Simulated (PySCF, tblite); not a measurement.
Isomers of C5H8NOSi (doublet state), one GFN2-xTB conformer each. Single-point energies are computed at B3LYP/pcH-1 (PySCF, gas phase, no added dispersion term), electronic only. GFN2-xTB treats the open shell by occupation alone, and not every SCF solution was tested for stability.

| SMILES | GFN2-xTB relative energy (kcal/mol) |
| --- | --- |
| N#C[C@@H]1[CH]CC[Si@H]1O | 12.5 |
| N#C[C@@H]1C[CH]C[Si@H]1O | 12.6 |
| N#C[C@H]1CCC[Si]1O | 0.0 |

Conformers: `[N:1]#[C:2][C@@H:3]1[CH:4][CH2:5][CH2:6][Si@H:7]1[OH:8]` (doublet state) with C6–Si7–O8–H -68°, C2–C3–C4–C5 -90°, C3–C4–C5–C6 -40°, C4–C5–C6–Si7 30°, C5–C6–Si7–O8 -122°; `[N:1]#[C:2][C@@H:3]1[CH2:4][CH:5][CH2:6][Si@H:7]1[OH:8]` (doublet state) with C6–Si7–O8–H -77°, C2–C3–C4–C5 -94°, C3–C4–C5–C6 -44°, C4–C5–C6–Si7 39°, C5–C6–Si7–O8 -126°; `[N:1]#[C:2][C@H:3]1[CH2:4][CH2:5][CH2:6][Si:7]1[OH:8]` (doublet state) with C6–Si7–O8–H 77°, C2–C3–C4–C5 75°, C3–C4–C5–C6 53°, C4–C5–C6–Si7 -39°, C5–C6–Si7–O8 -103°.

Question: What does B3LYP/pcH-1 give for the same structures?

Answer: 
```csv
SMILES,B3LYP/pcH-1 E (Eh),B3LYP/pcH-1 (kcal/mol),GFN2-xTB (kcal/mol),point group
N#C[C@H]1CCC[Si]1O,-614.84377,0.0,0.0,C1
N#C[C@@H]1C[CH]C[Si@H]1O,-614.82835,9.7,12.6,C1
N#C[C@@H]1[CH]CC[Si@H]1O,-614.82605,11.1,12.5,C1
```

Both levels put the same isomer lowest; measured from each level's own lowest isomer, the values differ by up to 2.9 kcal/mol (N#C[C@@H]1C[CH]C[Si@H]1O: 12.6 against 9.7). Neighbours under 5.0 kcal/mol apart (N#C[C@@H]1C[CH]C[Si@H]1O and N#C[C@@H]1[CH]CC[Si@H]1O) can change places with a better method, another conformer or zero-point energy.

Question: What happens when harmonic zero-point energies from GFN2-xTB frequencies are added?

Answer: 
| SMILES | ZPE (kcal/mol) | electronic (kcal/mol) | with ZPE (kcal/mol) |
| --- | --- | --- | --- |
| N#C[C@H]1CCC[Si]1O | 77.0 | 0.0 | 0.0 |
| N#C[C@@H]1C[CH]C[Si@H]1O | 73.1 | 9.7 | 5.8 |
| N#C[C@@H]1[CH]CC[Si@H]1O | 73.0 | 11.1 | 7.1 |

The zero-point energies span 4.0 kcal/mol. The order is unchanged.

Wall times with 16 atoms in the input: PySCF (3 runs), 97 s to 2.8 min each. They ran on one thread of Arm Neoverse N1 or Arm Neoverse V2. The hosts were shared, so the times are rough.
